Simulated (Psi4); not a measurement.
C4H3O (SMILES [c-]1ccco1), charge -1, singlet, at a GFN2-xTB geometry (a gas-phase anion, which may not be bound at this level), with bond 8-5 at 2.0 times its length.

Here is a job for Psi4.
```
memory 2 GB

molecule mol {
-1 1
  O    -0.004341    0.047931    1.169040
  C     0.016995    1.220550    0.394784
  C    -0.017605   -1.044580    0.366982
  C     0.015536    0.752944   -0.919969
  C    -0.006104   -0.664033   -0.938463
  H    -0.034597   -2.019360    0.839172
  H     0.028937    1.373996   -1.813766
  H    -0.018978   -1.990706   -2.656997
}

set basis sto-3g
set reference rks

energy('svwn')
print_variables()
```

Question: Predict the nuclear repulsion energy from Psi4 1.11 with SVWN/STO-3G.

Answer: 148.0606 Eh

Question: What number of basis functions does SVWN/STO-3G give?

Answer: 28

Question: Predict the total energy from SVWN/STO-3G.

Answer: -224.8843 Eh

The run is restricted to a closed shell. With a C–H bond stretched this far, a broken-symmetry solution, not tried here, may lie lower. A gas-phase anion may not be bound at this level; its energy then depends strongly on the basis.
